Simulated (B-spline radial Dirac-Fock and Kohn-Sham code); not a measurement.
These are calculated numbers from a radial atomic solver; the model is ΔSCF Dirac-Fock with Breit, self-energy and vacuum polarisation, finite nucleus, configuration average. Free neutral atoms.

Problem. Order these X-ray lines by photon energy, lowest first.
A. Pd Lα1
B. No Mβ
C. Kr Lγ2
D. Nb Lβ4
E. Rh Lβ3
F. U Mα2

Solution. C (1917.1 eV), D (2322.2 eV), A (2839.6 eV), E (2919.2 eV), F (3162.9 eV), B (4384.9 eV).
